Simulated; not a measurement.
Values are calculated unless marked as measured or tabulated.
Species: the plutonium ion Pu8+. Configuration: [Hg] 5f(5/2: 1, 7/2: 0) 6p(1/2: 2, 3/2: 3) (not the ground configuration). Code: a radial shooting solver on a logarithmic mesh with Libxc functionals. Model: Dirac Kohn-Sham, BLYP, spin-unpolarised, spherical densities, finite nucleus; Fermi nuclear charge, rms radius 5.8948 fm.

Normalised radial functions P(r) = r R(r) (large component), r in bohr:

| r | 5d3/2 | 6p3/2 | 5f5/2 |
|---|---|---|---|
| 0.002272 | 0.0005 | 0.0071 | 0.0000 |
| 0.00303 | 0.0010 | 0.0117 | 0.0000 |
| 0.004042 | 0.0019 | 0.0191 | 0.0000 |
| 0.00539 | 0.0037 | 0.0307 | 0.0000 |
| 0.00719 | 0.0072 | 0.0482 | 0.0001 |
| 0.009589 | 0.0141 | 0.0734 | 0.0002 |
| 0.01279 | 0.0274 | 0.1071 | 0.0005 |
| 0.0172 | 0.0533 | 0.1480 | 0.0013 |
| 0.02293 | 0.0983 | 0.1850 | 0.0034 |
| 0.03059 | 0.1725 | 0.2004 | 0.0088 |
| 0.0408 | 0.2810 | 0.1662 | 0.0215 |
| 0.05441 | 0.4111 | 0.0586 | 0.0495 |
| 0.07258 | 0.5109 | -0.1099 | 0.1058 |
| 0.0968 | 0.4804 | -0.2552 | 0.2045 |
| 0.1291 | 0.2161 | -0.2361 | 0.3467 |
| 0.1736 | -0.2756 | 0.0257 | 0.4985 |
| 0.2315 | -0.6885 | 0.3315 | 0.5554 |
| 0.3088 | -0.6226 | 0.3218 | 0.4046 |
| 0.4118 | 0.0521 | -0.1154 | 0.0038 |
| 0.5493 | 0.9100 | -0.5385 | -0.5303 |
| 0.7326 | 1.3060 | -0.3684 | -0.9521 |
| 0.9771 | 1.0439 | 0.3494 | -1.0535 |
| 1.303 | 0.5195 | 0.9293 | -0.8350 |
| 1.752 | 0.1495 | 0.8766 | -0.4648 |
| 2.337 | 0.0237 | 0.4404 | -0.1746 |
| 3.117 | 0.0017 | 0.1165 | -0.0390 |
| 4.157 | 0.0000 | 0.0135 | -0.0042 |

5d3/2: eigenvalue -227.10 eV, 2 radial nodes at r = 0.149, 0.405 bohr, <r> = 0.810 bohr, 90 % of the charge inside 1.17 bohr. 6p3/2: eigenvalue -115.21 eV, 4 radial nodes at r = 0.0606, 0.170, 0.387, 0.860 bohr, <r> = 1.55 bohr, 90 % of the charge inside 2.17 bohr. 5f5/2: eigenvalue -110.43 eV, 1 radial node at r = 0.413 bohr, <r> = 1.07 bohr, 90 % of the charge inside 1.62 bohr.

The run behind this needed 0.13 s of wall time on one thread (processor not recorded).
